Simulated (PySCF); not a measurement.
Someone meant to run SVWN5/cc-pVTZ run with PySCF on copper atom (Cu), doublet.

The PySCF input:
```python
from pyscf import gto, scf, dft

mol = gto.M(
    atom='''
Cu    0.000000    0.000000    0.000000
''',
    basis='cc-pvtz',
    charge=0,
    verbose=4,
)

mf = dft.UKS(mol)
mf.xc = 'lda,vwn'
mf.kernel()
mf.analyze()
```

The log (banner, timings and long lists left out):

```
Traceback (most recent call last):
  File "input.py", line 3, in <module>
  File "site-packages/pyscf/gto/mole.py", line 119, in M
  File "site-packages/pyscf/gto/mole.py", line 2604, in build
  File "site-packages/pyscf/gto/mole.py", line 2392, in nelec
RuntimeError: Electron number 29 and spin 0 are not consistent
Note mol.spin = 2S = Nalpha - Nbeta, not 2S+1
```

Problem. Why isn't this the intended calculation, and what should change?

Solution. spin was left out for an open shell. The program stops before any SCF cycle: `RuntimeError: Electron number 29 and spin 0 are not consistent`. Mend: spin=1.
```diff
     charge=0,
+    spin=1,
 )
```
The mended run converges to -1637.77494 Eh.
